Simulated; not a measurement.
Ba7+, configuration [Kr] 4d10 5s2 5p1. Calculated with a radial shooting solver on a logarithmic mesh with Libxc functionals: Dirac Kohn-Sham, PBEsol, spin-unpolarised, spherical densities, finite nucleus; open shells fill j = l - 1/2 first; Fermi nuclear charge, rms radius 4.8378 fm.

Unscreened Slater integrals over Kohn-Sham orbitals (hartree). Large and small components are both included. Empty in this configuration: 5p3/2.

F0(5p1/2,5p1/2): 0.55844
F0(5p1/2,5s1/2): 0.57859
G1(5p1/2,5s1/2): 0.39992
F0(5p1/2,4d5/2): 0.68126
G3(5p1/2,4d5/2): 0.068428
F0(5p1/2,4d3/2): 0.68254
G1(5p1/2,4d3/2): 0.068881
F0(5p1/2,5p3/2): 0.54980
G2(5p1/2,5p3/2): 0.29878
F0(5s1/2,5s1/2): 0.60199
F0(5s1/2,4d5/2): 0.72446
G2(5s1/2,4d5/2): 0.090399
F0(5s1/2,4d3/2): 0.72594
G2(5s1/2,4d3/2): 0.087839
F0(5s1/2,5p3/2): 0.56860
G1(5s1/2,5p3/2): 0.38406
F0(4d5/2,4d5/2): 1.1344
F2(4d5/2,4d5/2): 0.57850
F4(4d5/2,4d5/2): 0.38679
F0(4d5/2,4d3/2): 1.1410
F2(4d5/2,4d3/2): 0.58156
G2(4d5/2,4d3/2): 0.58080
G4(4d5/2,4d3/2): 0.38837
F0(4d5/2,5p3/2): 0.66398
F2(4d5/2,5p3/2): 0.21054
G1(4d5/2,5p3/2): 0.063523
G3(4d5/2,5p3/2): 0.062580
F0(4d3/2,4d3/2): 1.1478
F2(4d3/2,4d3/2): 0.58485
F0(4d3/2,5p3/2): 0.66519
F2(4d3/2,5p3/2): 0.20849
G1(4d3/2,5p3/2): 0.062080
G3(4d3/2,5p3/2): 0.061362
F0(5p3/2,5p3/2): 0.54173
F2(5p3/2,5p3/2): 0.29595

The calculation behind this took 0.15 s (wall time) on one thread (processor not recorded).
